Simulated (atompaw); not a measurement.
# niobium: PAW (atompaw) pseudisation with PBEsol, scalar-relativistic reference atom.

* Element: Nb
* Generator: atompaw 4.2.0.5
* Type: PAW
* Functional: PBEsol
* Relativity: scalar-relativistic
* Frozen core: [Ar] 3d10
* Valence charge: 13
* Reference configuration: 4s2 4p6 4d5 5s0 5p0
* Partial waves: 4s (bound): rc 2.00 bohr; 5s (bound, empty): rc 2.40 bohr; 4p (bound): rc 1.70 bohr; 5p (bound, empty): rc 2.40 bohr; 4d (bound): rc 1.70 bohr; 4d channel at 0.3 Ry: rc 2.40 bohr
* Local potential: troulliermartins scheme with l = 3 at 0 Ry, radius 2.35 bohr
* Core correction: smooth core density matched at 1.65 bohr
* Augmentation charge: besselshape compensation charge, radius 2.25 bohr; PAW radius 2.40 bohr; waves and projectors: modrrkj vanderbiltortho

All-electron outer shells of the reference configuration (PBEsol, scalar-relativistic, ld1.x):

```csv
shell,level (eV),outermost node (bohr),outermost maximum (bohr)
3p,-344.67,0.17,0.39
3d,-194.39,–,0.33
4s,-56.54,0.53,1.04
4p,-32.78,0.54,1.12
5s,-3.48,1.41,3.15
4d,-1.91,0.55,1.53
5p,-0.84,1.64,4.48
```

Does the generator finish with these settings?

No. atompaw 4.2.0.5 stopped with "atompaw: The overlap operator has at least one negative eigenvalue!": the overlap operator built from these waves and projectors is not positive definite.

Run time: the atompaw run behind this lasted 5.1 s of wall time on one thread (processor not recorded).
